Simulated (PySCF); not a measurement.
isocyanic acid (CHNO), SMILES N=C=O. Heavy atoms are numbered as in [NH:1]=[C:2]=[O:3]. Hydrogens are named by the atom that carries them.

Geometry: ωB97X-D3(BJ)/def2-TZVP.

Method: PBE/def2-TZVPD (PySCF).

ESP charges are fitted to the potential on shells at 1.4 to 2.0 van der Waals radii. Atomic charges (e), one atom of each kind:

```
atom     meta-Löwdin  ESP fit  IAO
-------  -----------  -------  ---
N1 (NH)        -0.43    -0.56    …
C2              0.46     0.52    …
O3             -0.31    -0.30    …
H on N1         0.28     0.34    …
```

Task: What belongs in the gaps? (An estimate is asked for; the answer gives what the named calculation found.)

Result: 
- N1 (NH), IAO: -0.49
- C2, IAO: 0.50
- O3, IAO: -0.33
- H on N1, IAO: 0.32
